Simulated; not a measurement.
`CSB(C)O` + H₂ → `CSBO` + CH₄  (hydrogenolysis of a B–C bond)

Isolated molecules relaxed with PBE0-D4/def2-TZVP; ΔE leaves out vibrations. CCSD(T)/CBS adds triple-zeta CCSD(T) − MP2 to the extrapolated MP2 energy (def2 sets, frozen cores). This one scheme is used for every species. Functionals use def2-TZVPP. One conformer a species, not always the lowest.

`CSB(C)O`:

Z-matrix (Å, degrees):
```
C
S 1 1.806
H 1 1.089 2 111.0
H 1 1.089 2 111.0 3 -122.5
H 1 1.089 2 107.0 3 118.7
B 2 1.818 1 103.9 3 61.9
O 6 1.363 2 117.6 1 -179.9
C 6 1.565 2 123.6 1 0.2
H 7 0.961 6 114.5 2 -0.0
H 8 1.091 6 111.0 2 -179.2
H 8 1.094 6 111.6 2 -58.3
H 8 1.094 6 111.3 2 60.2
```

H₂:

```xyz
2

H    -0.194   -0.005   -0.318
H     0.194    0.005    0.318
```

`CSBO`:

Z-matrix (Å, degrees):
```
C
S 1 1.810
H 1 1.089 2 110.2
H 1 1.089 2 109.3 3 120.3
H 1 1.089 2 109.3 3 -120.3
B 2 1.792 1 102.3 3 0.2
O 6 1.356 2 117.9 1 180.0
H 6 1.201 2 120.0 1 -0.0
H 7 0.959 6 113.0 2 -180.0
```

CH₄:

```xyz
5

C     0.000    0.000    0.000
H     0.170    1.027    0.322
H    -0.049   -0.036   -1.088
H    -0.939   -0.361    0.418
H     0.818   -0.630    0.348
```

CCSD(T)/CBS gives -4.1 kcal/mol.

Task: Another level gave -5.7 kcal/mol. Which?
A. BHLYP-D4/def2-TZVPP
B. r2SCANh/def2-TZVPP
C. CAM-B3LYP/def2-TZVPP
D. HF/def2-TZVPP

Result: A. BHLYP-D4 -5.7, r2SCANh -4.2, HF/def2-TZVPP -9.7, CAM-B3LYP -6.7 kcal/mol.

Largest T1 diagnostic among the species: 0.013.

Leaving LDA and LC-ωPBE aside and taking each functional with its dispersion term where it has one, the values, not all of them listed here, spread over 3.6 kcal/mol, from B2PLYP to revPBE-D4. LDA lies +2.6 kcal/mol from PBE without D4. In def2-TZVPP, CCSD(T) changes the Hartree–Fock value by +5.0 kcal/mol (the triples alone add +0.9 kcal/mol) and MP2 changes it by +6.1 kcal/mol.

CCSD(T)/CBS has its own doubt, a few kJ/mol and more with outer-core shells, so smaller differences from it don't rank the levels.

Wall-clock times of runs on species here (2 to 12 atoms): revPBE-D4/def2-TZVPP single point (4 runs), 0.1 to 2.5 s each; PBE-D4/def2-TZVPP single point (4 runs), 0.1 to 2.9 s each; BHLYP-D4/def2-TZVPP single point (4 runs), 0.1 to 3.7 s each; LC-wPBE/def2-TZVPP single point (2 runs), 2.3 to 3.1 s each; CCSD(T)/def2-TZVPP single point (4 runs), 0.1 s to 3.4 min each; PBE0-D4/def2-TZVP vibrational analysis (4 runs), 0.15 s to 3.2 min each. They ran on 2 to 4 threads of Arm Neoverse V1 or Arm Neoverse V2 (where recorded). Some hosts were shared with other jobs. The program was a development build.
